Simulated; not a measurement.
All-electron atom: Rf4+ in [Rn] 5f14. Method: Dirac Kohn-Sham, PBE, spin-unpolarised, spherical densities, point nucleus; computed with a radial shooting solver on a logarithmic mesh with Libxc functionals.

Radial electron density D(r) = 4 pi r^2 rho(r):

```
   r/bohr * D(r) (the largest magnitude, 207, reaches the edge; | marks zero)
 0.001226 |               *
 0.001427 |                 *
 0.001661 |                    *
 0.001934 |                        *
 0.002269 |                           *
 0.002642 |                               *
 0.003075 |                                  *
 0.003609 |                                      *
 0.004201 |                                         *
 0.004891 |                                            *
 0.005694 |                                             *
 0.006682 |                                              *
 0.007779 |                                             *
 0.009056 |                                            *
  0.01054 |                                          *
  0.01237 |                                        *
   0.0144 |                                       *
  0.01677 |                                       *
  0.01952 |                                          *
  0.02291 |                                              *
  0.02667 |                                                  *
  0.03104 |                                                     *
  0.03643 |                                                      *
  0.04241 |                                                    *
  0.04937 |                                                *
  0.05748 |                                            *
  0.06745 |                                             *
  0.07853 |                                                 *
  0.09142 |                                                     *
   0.1064 |                                                      *
   0.1249 |                                                *
   0.1454 |                                        *
   0.1693 |                                    *
   0.1986 |                                      *
   0.2312 |                                         *
   0.2692 |                                       *
   0.3134 |                              *
   0.3678 |                     *
   0.4281 |                *
   0.4984 |               *
   0.5802 |               *
   0.6809 |             *
   0.7927 |          *
   0.9228 |       *
    1.074 |     *
    1.261 |   *
    1.468 |  *
    1.709 | *
    2.005 |*
    2.334 *
    2.717 *
    3.163 *
    3.712 *
    4.322 *
    5.031 *
```

D(r) has 5 maxima, at r = 0.00674, 0.0347, 0.0990, 0.239, 0.544 bohr, and minima at 0.0150, 0.0613, 0.173, 0.487 bohr, inside which lie 2.15, 10.70, 30.41, 63.84 electrons.

The run behind this took 0.32 s on one thread (processor not recorded).
